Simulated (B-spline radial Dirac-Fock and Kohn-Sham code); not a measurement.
## Es²⁺: input and output of one calculation

ΔSCF core binding energies without Breit or QED terms, calculated with a radial atomic solver. Keys: rel is the Hamiltonian (dirac, or spin-free x2c and nr, where L3 and M5 stand for the whole 2p and 3d shells), method is hf or an exchange,correlation pair (spin-unpolarised, also for the hole states), nuc the nuclear model, radius_factor scales its radius, rmax is the box in bohr, h the logarithmic mesh step, order the B-spline order, points the quadrature points per cell, c_factor scales the speed of light, and damp, ndamp, maxit and tol steer the iteration. The run stops when the commutator error falls below 10·tol·max(1, Z/10), or the numerical noise floor, and the energy has settled to about 1e-8 Ha; the virial ratio is −V/T.

Input (task.json):

```json
{"items": [{"Z": 99, "q": 2, "cfg": [[1, 0, 2], [2, 0, 2], [2, 1, 6], [3, 0, 2], [3, 1, 6], [3, 2, 10], [4, 0, 2], [4, 1, 6], [4, 2, 10], [4, 3, 14], [5, 0, 2], [5, 1, 6], [5, 2, 10], [5, 3, 11], [6, 0, 2], [6, 1, 6]], "A": 252, "rrms": 5.8505, "do": "settings", "holes": ["K", "L3", "M5"],
  "settings": [{"rel": "dirac", "method": "hf", "nuc": "fermi", "radius_factor": 1.0, "rmax": 45.0, "h": 0.3, "order": 8, "points": 10, "c_factor": 1.5, "maxit": 60, "damp": 0.5, "ndamp": 3, "tol": 1e-08}]}]}
```

Command: `python xray2_run.py task.json out`

Ground-state iterations:

```
iter   energy (Ha)        error
   1   -31776.65967096  3.83e+00
   2   -31787.55886770  9.93e-01
   3   -31802.99257056  2.44e-01
   4   -31803.77165101  9.21e-02
   5   -31803.86385683  2.55e-02
   6   -31803.87084490  7.23e-03
   7   -31803.87132580  2.98e-03
   8   -31803.87158662  1.40e-03
   9   -31803.87161913  1.08e-04
  10   -31803.87161933  6.74e-06
  11   -31803.87161933  4.49e-07
```

The ground state converged in 11 iterations, with total energy -31803.87162 Ha, virial ratio 1.91827 and highest orbital energy -30.28 eV. ΔSCF binding energies: K (1s) 125571.0 eV, L3 (2p3/2) 20346.9 eV, M5 (3d5/2) 4476.1 eV.
